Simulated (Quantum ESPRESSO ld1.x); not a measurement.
All-electron atom: Pu58+ in [Kr].

Calculated with ld1.x of Quantum ESPRESSO 7.5: scalar-relativistic Kohn-Sham, LDA (Slater exchange, VWN5 correlation), spin-polarised, spherical densities, point nucleus.

Energy parts (Ry):
part                       energy
total                  -53733.070
kinetic                 64851.032
electron-nucleus      -127331.863
Hartree                  9428.328
exchange-correlation     -680.567

Orbitals (lengths in bohr, moments of r in powers of bohr; r(max) is where P^2 peaks):
\begin{tabular}{lrrrr}
orbital & occ. & eigenvalue (Ry) & r(max) & <r^4> \\ \hline
1s & 2 & -9235.8466 & 0.0078 & 1.740e-07 \\
2s & 2 & -1939.4513 & 0.047 & 0.00002346 \\
2p & 6 & -1641.2263 & 0.040 & 0.00002183 \\
3s & 2 & -665.3534 & 0.131 & 0.0007801 \\
3p & 6 & -582.2480 & 0.134 & 0.0009232 \\
3d & 10 & -515.4794 & 0.109 & 0.0006892 \\
4s & 2 & -317.1132 & 0.278 & 0.01108 \\
4p & 6 & -286.3243 & 0.292 & 0.01370 \\
4d & 0 & -259.7751 & 0.287 & 0.01379 \\
5s & 0 & -184.6621 & 0.491 & 0.08583 \\
\end{tabular}

The highest occupied level is 4p at -3895.6 eV. Summed over all electrons, <r^2> = 1.193 bohr^2, which gives a Langevin (diamagnetic) susceptibility term of -0.945 x 10^-6 cm^3/mol.

The calculation behind this took 0.77 s on one thread (processor not recorded).
